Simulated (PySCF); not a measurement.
BBr3. Atoms are numbered in the order given.

```xyz
4

B      0.0000     0.0000     0.0000
Br     1.9050     0.0000     0.0000
Br    -0.9525    -1.6498     0.0000
Br    -0.9525     1.6498     0.0000
```
Charge 0, spin multiplicity 1.

Geometry: r2SCAN-D4/def2-SVP. The isomer is the one that the SMILES or the coordinates give; other isomers of the formula were not compared.

All values below come from PBE/def2-TZVP in PySCF.

ESP charges are fitted to the potential on shells at 1.4 to 2.0 van der Waals radii. Atomic charges (e):

```tsv
atom	meta-Löwdin	Mulliken	ESP fit	IAO
B1	-0.04	…	-0.05	-0.15
Br2	0.01	…	0.02	0.05
Br3	0.01	…	0.02	0.05
Br4	0.01	…	0.02	0.05
```

Question: Fill in the missing entries. (Estimate from the structure and the level; the computed values follow.)

Answer: 
- B1, Mulliken: 0.02
- Br2, Mulliken: -0.01
- Br3, Mulliken: -0.01
- Br4, Mulliken: -0.01

Computed Mayer and Wiberg (Löwdin basis) orders of the bonds:
```tsv
bond	Mayer	Wiberg
B1–Br2	1.36	2.15
B1–Br3	1.36	2.15
B1–Br4	1.36	2.15
```
